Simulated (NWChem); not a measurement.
Species: C3H5BFN; SMILES CB1C=N[C@@H]1F

```xyz
11

C      0.2719    -2.1089    -0.0788
B     -0.2784    -0.7104     0.3280
C     -1.5440     0.0930     0.0256
N     -0.7654     1.0481    -0.4049
C      0.4258     0.7129     0.4024
F      1.6016     0.9105    -0.2468
H      1.0983    -1.9932    -0.7993
H     -0.4783    -2.7973    -0.4910
H      0.7202    -2.5793     0.8146
H     -2.6135     0.0490    -0.2078
H      0.4208     1.3040     1.3290
```
Atoms are numbered in this order, from 1.

Geometry: optimised at PBE0/def2-SVP.

### Question
Give the principal values of the shielding tensors (ppm) of C1, B2, C3, N4, C5 from KT2/pcSseg-1, GIAO (NWChem), with their diamagnetic and paramagnetic parts as GIAO splits them.

### Answer
```tsv
atom	σ11	σ22	σ33	isotropic	diamagnetic	paramagnetic
C1	169.4	189.9	196.8	185.4	252.8	-67.4
B2	28.5	65.6	137.2	77.1	189.0	-111.9
C3	-133.6	-31.8	136.5	-9.6	252.9	-262.5
N4	-521.3	-171.2	247.4	-148.4	324.9	-473.3
C5	59.4	76.8	107.5	81.2	245.9	-164.7
```
